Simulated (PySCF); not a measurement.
Spinor energies of Mt⁹⁹⁺ (meitnerium, charge +99)

Start: [Ne]. Calculated with PySCF 2.14 in an even-tempered Gaussian basis (16 s from 28 bohr⁻², ratio 2.6; 14 p from 36 bohr⁻², ratio 2.6; 6 d from 37 bohr⁻², ratio 2.8; 3 f from 740 bohr⁻², ratio 2.8): generalised Hartree-Fock with the X2C-1e Hamiltonian and a Gaussian nucleus; spin-orbit coupling (SO) screened by Boettger's factors.

| spinor shell | electrons | ε, screened SO (eV) | weight of nominal j (screened SO) | rms radius, screened SO (bohr) |
| --- | --- | --- | --- | --- |
| 1s1/2 | 2 | -190355.5 | 1.000 | 0.0114 |
| 2s1/2 | 2 | -47137.4 | 1.000 | 0.0461 |
| 2p1/2 | 2 | -46244.5 | 1.000 | 0.0378 |
| 2p3/2 | 4 | -36724.4 | 1.000 | 0.0492 |

```json
{"quantity": "E (hartree)", "screened SO": "-27447.56734"}
{"quantity": "M_J", "screened SO": "0"}
{"quantity": "⟨J²⟩", "screened SO": "0.000"}
{"quantity": "⟨L²⟩", "screened SO": "0.235"}
{"quantity": "⟨S²⟩", "screened SO": "0.235"}
```

Breit and QED terms are absent; they matter most for the inner s and p1/2 levels.

Densities and radii are taken from the X2C orbitals without a picture-change correction, which distorts them close to the nucleus.
